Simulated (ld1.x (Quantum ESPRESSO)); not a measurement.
# PBE TM dataset for Cd (Z = 48), scalar-relativistic all-electron reference.

Cd (Z = 48), norm-conserving Troullier–Martins (Kleinman–Bylander form), made with ld1.x (Quantum ESPRESSO) 7.5 (PBE, scalar-relativistic). Core [Ar] 3d10, reference 4s2 4p6 4d10 5s0 5p0 (charge +2). Waves: 4s (bound): rc 0.95 bohr; 4p (bound): rc 1.15 bohr; 4d (bound): rc 1.55 bohr. Local part: all-electron potential smoothed inside 0.90 bohr (lloc = -1). Core correction: a·sin(br)/r model core inside 0.65 bohr.

All-electron outer shells of the reference configuration (PBE, scalar-relativistic, ld1.x):

```tsv
shell	level (eV)	outermost node (bohr)	outermost maximum (bohr)
3d	-412.42	–	0.27
4s	-124.83	0.43	0.79
4p	-85.90	0.43	0.84
4d	-30.44	0.42	0.98
5s	-21.31	1.06	2.15
5p	-14.59	1.18	2.60
```

Results:

```json
{
 "Cutoffs needed": "160 Ry and 260 Ry (the cutoffs (Ry, on a coarse ladder) from which the occupation-weighted sum of valence levels, in a spherical-Bessel basis at the reference potential, stays within 10 and 1 mRy of its value at 400 Ry)",
 "Ghost test": "ghost state, extra bound levels that the all-electron valence spectrum of the same l lacks: s at -97.9 eV; a true bound ghost makes a file unfit for plane-wave use (spherical-Bessel basis up to 400 Ry, 20 bohr box)",
 "Configuration tests": "5 of 7 tests not solved or not reliable; not counted: 4s2 4p6 4d10 5s2 5p0 (solver errors, printed error -4223 eV); 4s2 4p6 4d9 5s2 5p1 (solver errors, printed error -4154 eV); 4s2 4p6 4d9 5s2 5p0 (solver errors, printed error -17.3 eV); 2 more"
}
```

Generation and tests took about 5.3 s on one core of a shared server CPU.
